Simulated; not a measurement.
Program: an electronic-structure code.

input.yaml

```yaml
accuracy: low
crystal:
  lattice:
    - [8.862095, 0.0, 0.0]
    - [0.0, 8.862095, 0.0]
    - [0.0, 0.0, 8.862095]
  atoms:
    - { symbol: "N", position: [0.45083583, 0.95505208, 0.09814073] }
    - { symbol: "N", position: [0.54490836, 0.99439543, 0.02731493] }
    - { symbol: "N", position: [0.55624229, 0.66884973, 0.75953093] }
    - { symbol: "N", position: [0.67289453, 0.66510553, 0.71370652] }
    - { symbol: "N", position: [0.71607587, 0.48701048, 0.14419914] }
    - { symbol: "N", position: [0.70770469, 0.46691362, 0.01781092] }
    - { symbol: "N", position: [0.06474739, 0.61410043, 0.06589799] }
    - { symbol: "N", position: [0.0387275, 0.73556633, 0.05882905] }
    - { symbol: "N", position: [0.16035012, 0.89250367, 0.55447237] }
    - { symbol: "N", position: [0.23052683, 0.9828722, 0.60816733] }
    - { symbol: "N", position: [0.31326875, 0.35463976, 0.36037882] }
    - { symbol: "N", position: [0.39396586, 0.33097039, 0.2666807] }
    - { symbol: "N", position: [0.94666853, 0.23055051, 0.29193853] }
    - { symbol: "N", position: [1.00864318, 0.17465373, 0.19901701] }
    - { symbol: "N", position: [0.89838285, 0.25489317, 0.79461647] }
    - { symbol: "N", position: [1.01895271, 0.28009726, 0.7941052] }
    - { symbol: "N", position: [0.35999451, 0.70066461, 0.38876878] }
    - { symbol: "N", position: [0.45979817, 0.70333389, 0.30970895] }
    - { symbol: "N", position: [0.96088388, 0.54285495, 0.44294582] }
    - { symbol: "N", position: [0.9326627, 0.49331709, 0.55365047] }
    - { symbol: "N", position: [0.82584697, 0.83986046, 0.34120309] }
    - { symbol: "N", position: [0.72665181, 0.84732339, 0.26496218] }
    - { symbol: "N", position: [0.33163362, 0.35228915, 0.79504394] }
    - { symbol: "N", position: [0.40816563, 0.36468056, 0.89381142] }
basis:
  ecutwfc: 420.0
kpoints:
  mp_grid: { grid: [1, 1, 1] }
hamiltonian:
  xc: pbe
  dispersion: d3bj
scf:
  occupations: { method: fermi_dirac, width: 0.02 }
  lower_state_search: "off"
  max_iter: 57
md:
  timestep: -0.5
  n_steps: 25
  ensemble: npt_langevin
  temperature: 350.0
  initial_velocities: maxwell_boltzmann
  seed: 864351
  friction: 0.01
  pressure: 5.0
  fix_cell: []
```

Launched with:

```bash
$ dft run input.yaml --threads 1 --pin off --max-ram 3072MiB --backend cpu --events-out ev --progress --plain --runs-dir out
```

Task: What does the program answer?

Result: The input was rejected before any iteration.

```
Error: invalid value for `md.timestep`: must be finite and > 0; got -0.5 fs
```

The PBE-D3(BJ) dynamics run behind this (24 atoms in its input) lasted 0.02 s of wall time on one thread of Arm Neoverse V2. The host was shared with other jobs. The program was a development build.
